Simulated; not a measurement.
Isomers of CH8OSi3, relaxed with PBE0-D4/def2-TZVP; electronic energies, one conformer each and not always the lowest. Functionals use def2-TZVPP; CBS adds triple-zeta CCSD(T) − MP2 to the MP2 limit of def2-TZVPP and def2-QZVPP.

Order them by energy at frozen-core CCSD(T)/CBS, lowest first. (Estimate.)
A. `O=C[SiH]([SiH3])[SiH3]`
B. `C1O[SiH2][SiH2][SiH2]1`
C. `[SiH3][SiH]1C[SiH2]O1`
D. `[SiH3][SiH]1CO[SiH2]1`
E. `C[SiH]1[SiH2]O[SiH2]1`
F. `[SiH3][SiH]1OC[SiH2]1`

C (0.0 kJ/mol), E (4.4 kJ/mol), B (154.4 kJ/mol), D (217.8 kJ/mol), F (224.9 kJ/mol), A (308.7 kJ/mol).

How do B3LYP, PBE0-D4, r2SCAN-D4, ωB97M-V place them (kJ/mol, against `[SiH3][SiH]1C[SiH2]O1`)? (Best estimate.)

The program gave:
| isomer | B3LYP | PBE0-D4 | r2SCAN-D4 | ωB97M-V |
| --- | --- | --- | --- | --- |
| `C[SiH]1[SiH2]O[SiH2]1` | 1.2 | -3.9 | -0.3 | 7.2 |
| `[SiH3][SiH]1CO[SiH2]1` | 206.0 | 201.3 | 212.0 | 217.8 |
| `[SiH3][SiH]1OC[SiH2]1` | 211.1 | 207.9 | 218.9 | 224.4 |
| `C1O[SiH2][SiH2][SiH2]1` | 147.0 | 137.1 | 147.0 | 155.3 |
| `O=C[SiH]([SiH3])[SiH3]` | 280.9 | 293.5 | 299.1 | 309.8 |

B3LYP here is the variant with VWN-RPA as its local correlation; programs differ in this.

Wall times of runs on species here (13 atoms): PBE0-D4/def2-TZVPP single point (6 runs), 4.6 to 6.5 s each; CCSD(T)/def2-TZVPP single point (6 runs), 3.1 to 4.9 min each. They ran on 4 threads of various Arm Neoverse and Intel Xeon processors. The hosts were shared, so the times are rough. The program was a development build.
